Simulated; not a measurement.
Exchange energies: the exact (Fock) value of the Kohn-Sham orbitals and density-functional approximations, as 100 (|E| - |E exact|)/|E exact|, negative where the magnitude is too small. Species: Sr2+ [Kr]; Hg [Hg]; No [Rn] 5f14 7s2; F6+ [He] 2s1; Kr3+ [Ar] 3d10 4s2 4p3. Calculated with a radial shooting solver on a logarithmic mesh with Libxc functionals: non-relativistic Kohn-Sham, PBE, spin-polarised, spherical densities, point nucleus. Every spin shell is full or empty, so the densities are truly spherical. Functionals are evaluated on that one density, not self-consistently.

functional,Sr2+,Hg,No,F6+,Kr3+
exact (hartree),-101.644,-345.057,-511.719,-6.10950,-92.7511
LDA,-5.45,-3.77,-3.36,-13.25,-5.54
PBE,-0.44,-0.32,-0.29,-1.33,-0.39
PBEsol,-2.51,-1.77,-1.58,-5.60,-2.51
PW86,-0.03,-0.36,-0.42,+0.39,+0.06
APBE,+0.38,+0.27,+0.24,+0.23,+0.45
r2SCAN,-0.04,-0.16,-0.21,-0.22,-0.01
TASK,-2.38,-1.81,-1.63,-1.71,-2.41
MVS,+0.04,+0.09,+0.05,-0.32,+0.05

Run times: 5 timed runs behind this needed 0.08 to 0.38 s of wall time each (median 0.2 s), on one thread (processor not recorded).
